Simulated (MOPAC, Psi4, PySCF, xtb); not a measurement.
Internal rotation in SMILES C([SiH3])Cl. Scanned: dihedral H4–Si1–C2–Cl3; all other coordinates were relaxed at B3LYP-D3(BJ)/def2-SVP.

Atom numbering (GFN2-xTB optimised geometry, Å):
```
8

Si     0.9709    -0.0456    -0.0287
C     -0.9383    -0.1278    -0.0161
Cl    -1.5823     1.4847     0.4064
H      1.3745     0.9378    -1.0297
H      1.4155     0.3421     1.3070
H      1.4507    -1.3843    -0.3783
H     -1.3605    -0.3856    -0.9847
H     -1.3305    -0.8213     0.7242
```

Levels of theory: PM7, restricted, heats of formation // B3LYP-D3(BJ)/def2-SVP (MOPAC); GFN1-xTB // B3LYP-D3(BJ)/def2-SVP (xtb); RKS-B3LYP/6-31G* = restricted B3LYP/6-31G*, spherical d // B3LYP-D3(BJ)/def2-SVP (PySCF); PBE-D3(BJ)/def2-TZVP // B3LYP-D3(BJ)/def2-SVP (Psi4); PBE0/def2-TZVP // B3LYP-D3(BJ)/def2-SVP (Psi4); MP2/cc-pVTZ = Psi4 with DF-MP2 (frozen core)/cc-pVTZ // B3LYP-D3(BJ)/def2-SVP.

Energies in kJ/mol, each method relative to its own lowest point.

```json
[
 {"φ / °": "0", "PM7": "7.49", "GFN1-xTB": "9.64", "RKS-B3LYP/6-31G*": "8.69", "PBE-D3(BJ)/def2-TZVP": "9.16", "PBE0/def2-TZVP": "9.35", "MP2/cc-pVTZ": "10.47"},
 {"φ / °": "10", "PM7": "6.99", "GFN1-xTB": "9.04", "RKS-B3LYP/6-31G*": "8.12", "PBE-D3(BJ)/def2-TZVP": "8.56", "PBE0/def2-TZVP": "8.74", "MP2/cc-pVTZ": "9.78"},
 {"φ / °": "20", "PM7": "5.59", "GFN1-xTB": "7.31", "RKS-B3LYP/6-31G*": "6.56", "PBE-D3(BJ)/def2-TZVP": "6.90", "PBE0/def2-TZVP": "7.04", "MP2/cc-pVTZ": "7.88"},
 {"φ / °": "30", "PM7": "3.74", "GFN1-xTB": "4.93", "RKS-B3LYP/6-31G*": "4.41", "PBE-D3(BJ)/def2-TZVP": "4.63", "PBE0/def2-TZVP": "4.72", "MP2/cc-pVTZ": "5.28"},
 {"φ / °": "40", "PM7": "1.88", "GFN1-xTB": "2.45", "RKS-B3LYP/6-31G*": "2.25", "PBE-D3(BJ)/def2-TZVP": "2.35", "PBE0/def2-TZVP": "2.39", "MP2/cc-pVTZ": "2.66"},
 {"φ / °": "50", "PM7": "0.54", "GFN1-xTB": "0.65", "RKS-B3LYP/6-31G*": "0.63", "PBE-D3(BJ)/def2-TZVP": "0.66", "PBE0/def2-TZVP": "0.67", "MP2/cc-pVTZ": "0.73"},
 {"φ / °": "60", "PM7": "0.00", "GFN1-xTB": "0.00", "RKS-B3LYP/6-31G*": "0.00", "PBE-D3(BJ)/def2-TZVP": "0.00", "PBE0/def2-TZVP": "0.00", "MP2/cc-pVTZ": "0.00"},
 {"φ / °": "70", "PM7": "0.43", "GFN1-xTB": "0.79", "RKS-B3LYP/6-31G*": "0.50", "PBE-D3(BJ)/def2-TZVP": "0.57", "PBE0/def2-TZVP": "0.57", "MP2/cc-pVTZ": "0.66"},
 {"φ / °": "80", "PM7": "1.71", "GFN1-xTB": "2.64", "RKS-B3LYP/6-31G*": "2.00", "PBE-D3(BJ)/def2-TZVP": "2.18", "PBE0/def2-TZVP": "2.20", "MP2/cc-pVTZ": "2.51"},
 {"φ / °": "90", "PM7": "3.56", "GFN1-xTB": "5.05", "RKS-B3LYP/6-31G*": "4.11", "PBE-D3(BJ)/def2-TZVP": "4.40", "PBE0/def2-TZVP": "4.47", "MP2/cc-pVTZ": "5.06"},
 {"φ / °": "100", "PM7": "5.46", "GFN1-xTB": "7.33", "RKS-B3LYP/6-31G*": "6.31", "PBE-D3(BJ)/def2-TZVP": "6.71", "PBE0/def2-TZVP": "6.83", "MP2/cc-pVTZ": "7.68"},
 {"φ / °": "110", "PM7": "6.92", "GFN1-xTB": "9.01", "RKS-B3LYP/6-31G*": "8.00", "PBE-D3(BJ)/def2-TZVP": "8.46", "PBE0/def2-TZVP": "8.62", "MP2/cc-pVTZ": "9.67"}
]
```

Root-mean-square difference from the MP2/cc-pVTZ profile, itself a level with limits, after the best constant shift (kJ/mol): PM7 1.05, GFN1-xTB 0.33, RKS-B3LYP/6-31G* 0.63, PBE-D3(BJ)/def2-TZVP 0.46, PBE0/def2-TZVP 0.40.
